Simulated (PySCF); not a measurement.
Cost against size for one kind of job: GIAO PBE0/pcSseg-1 NMR shielding, non-relativistic, gas phase in PySCF; work: shieldings, charges and field gradients. Hardware: one thread of an Arm Neoverse N1, on a shared host. Other jobs ran on the host; a repeat could differ by tens of per cent or more. Peak memory is the resident size of the whole Python process, interpreter and libraries included.

```csv
species (SMILES),atoms,electrons,basis functions,SCF cycles,wall time,peak memory
BCB(C)O[SiH3],16,54,159,13,35 s,0.73 GiB
C=C[C@H](B(F)F)B(F)Br,13,94,197,12,64 s,0.81 GiB
C=[CH][Ge@H]([CH]=O)[NH][GeH3],16,106,212,13,82 s,0.97 GiB
CN(C)[SiH2]OCC(=O)O,20,80,215,14,80 s,1.0 GiB
CN[Si@@H](O)O[C@@H](C)C=O,20,80,215,14,83 s,1.0 GiB
CN[Si@@H](O)O[C@H](C)C=O,20,80,215,14,83 s,1.0 GiB
CC(C)N[Si](O)(O)C=O,20,80,215,14,83 s,1.0 GiB
BSB[SiH2]/C(C)=C/C#C,19,80,217,14,90 s,0.96 GiB
C#CCC(C)(C)CB[SiH3],24,76,235,14,?,?
CC#CBC[Si@H](C)CC,24,76,235,14,1.7 min,1.1 GiB
```

Q: Estimate the withheld figures.

A: `C#CCC(C)(C)CB[SiH3]`: 1.7 min, 1.1 GiB.
